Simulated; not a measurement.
Charge is removed step by step from the 6s1/2 level of Pa+, starting from [Rn] 5f2 7s2. All-electron calculation, Dirac Kohn-Sham, PBE, spin-unpolarised, spherical densities, finite nucleus; open shells fill j = l - 1/2 first; Fermi nuclear charge, rms radius 5.6995 fm. Program: a radial shooting solver on a logarithmic mesh with Libxc functionals.

removed (e) = 0: E - E(0) (eV) 0.000; eigenvalue (eV) -52.510; E minus straight line (eV) 0.000
removed (e) = 0.1: E - E(0) (eV) 5.307; eigenvalue (eV) -53.626; E minus straight line (eV) -0.519
removed (e) = 0.2: E - E(0) (eV) 10.726; eigenvalue (eV) -54.755; E minus straight line (eV) -0.926
removed (e) = 0.3: E - E(0) (eV) 16.258; eigenvalue (eV) -55.896; E minus straight line (eV) -1.219
removed (e) = 0.4: E - E(0) (eV) 21.905; eigenvalue (eV) -57.049; E minus straight line (eV) -1.398
removed (e) = 0.5: E - E(0) (eV) 27.668; eigenvalue (eV) -58.213; E minus straight line (eV) -1.460
removed (e) = 0.6: E - E(0) (eV) 33.548; eigenvalue (eV) -59.387; E minus straight line (eV) -1.406
removed (e) = 0.7: E - E(0) (eV) 39.546; eigenvalue (eV) -60.572; E minus straight line (eV) -1.234
removed (e) = 0.8: E - E(0) (eV) 45.663; eigenvalue (eV) -61.766; E minus straight line (eV) -0.943
removed (e) = 0.9: E - E(0) (eV) 51.900; eigenvalue (eV) -62.969; E minus straight line (eV) -0.532
removed (e) = 1: E - E(0) (eV) 58.257; eigenvalue (eV) -64.182; E minus straight line (eV) 0.000

Removing the whole electron costs 58.257 eV by Delta-SCF, against 52.510 eV from minus the eigenvalue at the starting occupation. Slater's transition state (half an electron removed) gives 58.213 eV. Integrating minus the eigenvalue over the occupation (Janak's theorem) gives 58.257 eV. The mean slope of the eigenvalue, de/dn, is 11.7 eV per electron.

Run times: 11 timed runs behind this took 0.2 to 0.28 s of wall time each (median 0.24 s), on one thread (processor not recorded).
